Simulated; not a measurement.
Neutral flerovium, 114 electrons, occupied as [Rn] 5f14 6d10 7s2 7p1 7d1 (a chosen configuration; the ground configuration is not known). All-electron calculation, Dirac Kohn-Sham, LDA (Slater exchange, Perdew-Wang correlation), spin-unpolarised, spherical densities, point nucleus; open shells fill j = l - 1/2 first. Program: a radial shooting solver on a logarithmic mesh with Libxc functionals.

Normalised radial functions P(r) = r R(r) (large component), r in bohr:

| r | 7p1/2 |
|---|---|
| 0.0005249 | 0.0120 |
| 0.0007524 | 0.0150 |
| 0.00107 | 0.0188 |
| 0.001533 | 0.0240 |
| 0.002198 | 0.0308 |
| 0.003125 | 0.0396 |
| 0.00448 | 0.0511 |
| 0.00637 | 0.0647 |
| 0.00913 | 0.0792 |
| 0.01298 | 0.0886 |
| 0.01861 | 0.0827 |
| 0.02667 | 0.0462 |
| 0.03792 | -0.0250 |
| 0.05436 | -0.1035 |
| 0.07729 | -0.1060 |
| 0.1108 | 0.0260 |
| 0.1575 | 0.1598 |
| 0.2258 | 0.0451 |
| 0.3236 | -0.2069 |
| 0.4601 | -0.0939 |
| 0.6595 | 0.2879 |
| 0.9378 | 0.2328 |
| 1.344 | -0.2973 |
| 1.911 | -0.6802 |
| 2.74 | -0.6372 |
| 3.927 | -0.3474 |
| 5.583 | -0.1141 |
| 8.003 | -0.0194 |
| 11.38 | -0.0014 |
| 16.31 | 0.0000 |
| 23.19 | 0.0000 |
| 33.24 | 0.0000 |

7p1/2: eigenvalue -9.604 eV, 5 radial nodes at r = 0.0340, 0.105, 0.240, 0.502, 1.12 bohr, <r> = 2.61 bohr, 90 % of the charge inside 3.86 bohr.

Cost: the calculation behind this took 0.26 s of wall time on one thread (processor not recorded).
